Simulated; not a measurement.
Reactions of CH7GaSSi, SMILES `[SiH3]C[S][GaH2]`.

Calculated with an electronic-structure code (gas phase, PBE0-D4/def2-TZVP geometries, no zero-point term in ΔE). CBS: MP2 limit from def2 TZ/QZ plus the TZ coupled-cluster correction, frozen cores. This one scheme is used for every species. DFT in def2-TZVPP. Elements past krypton have def2 core potentials. For Br, Cd, Ga outer-core shells are correlated without core-valence functions, which leaves a few kJ/mol of doubt a bond. Scalar relativity is left out up to krypton. Each species was taken in one conformer, which may not be the lowest.

```tsv
reaction	CCSD(T)/CBS(def2) (kJ/mol)
`[SiH3]C[S][GaH2]` + `OCS` → `[SiH3]OCS` + `C[S][GaH2]`	-90
`[SiH3]C[S][GaH2]` + `[OH][Cd][Br]` → `[SiH3][O][Cd][Br]` + `C[S][GaH2]`	?
`[SiH3]C[S][GaH2]` + `C=CNCC` → `CC[NH][GaH2]` + `C=CSC[SiH3]`	?
`[SiH3]C[S][GaH2]` + `NB1CS1` → `[GaH2][NH]B1CS1` + `[SiH3]CS`	45
`[SiH3]C[S][GaH2]` + `N[SiH3]` → `[SiH3]N[SiH3]` + `C[S][GaH2]`	-57
`[SiH3]C[S][GaH2]` + `C=N` → `C=[N][GaH2]` + `[SiH3]CS`	?
`[SiH3]C[S][GaH2]` + `BCCO` → `B[CH2][GaH2]` + `OCSC[SiH3]`	66
`[SiH3]C[S][GaH2]` + `N=CO` → `O/C=[N]/[GaH2]` + `[SiH3]CS`	66
`[SiH3]C[S][GaH2]` + H₂O → `[OH][GaH2]` + `[SiH3]CS`	37
`[SiH3]C[S][GaH2]` + `C#CN` → `C#CN[SiH3]` + `C[S][GaH2]`	-52
```

Task: Fill in the missing values. (Best estimate.)

Result: Computed: `[SiH3]C[S][GaH2]` + `[OH][Cd][Br]` → `[SiH3][O][Cd][Br]` + `C[S][GaH2]`: -107.7 kJ/mol; `[SiH3]C[S][GaH2]` + `C=CNCC` → `CC[NH][GaH2]` + `C=CSC[SiH3]`: +41.4 kJ/mol; `[SiH3]C[S][GaH2]` + `C=N` → `C=[N][GaH2]` + `[SiH3]CS`: +74.5 kJ/mol.

Largest T1 diagnostic: 0.017, for `C=[N][GaH2]`.

Wall-clock times of runs on species here (3 to 14 atoms): PBE0-D4/def2-TZVPP single point (25 runs), 0.2 to 6 s each on 2 to 4 threads, plus one NVIDIA H100 GPU for one of the runs; PBE0-D4/def2-TZVP vibrational analysis (21 runs), 0.8 s to 5.7 min each on 2 to 4 threads, plus one NVIDIA H100 GPU for one of the runs. They ran on various AMD EPYC, Arm Neoverse and Intel Xeon processors (where recorded). Some hosts and some GPUs were shared with other jobs. The program was a development build.
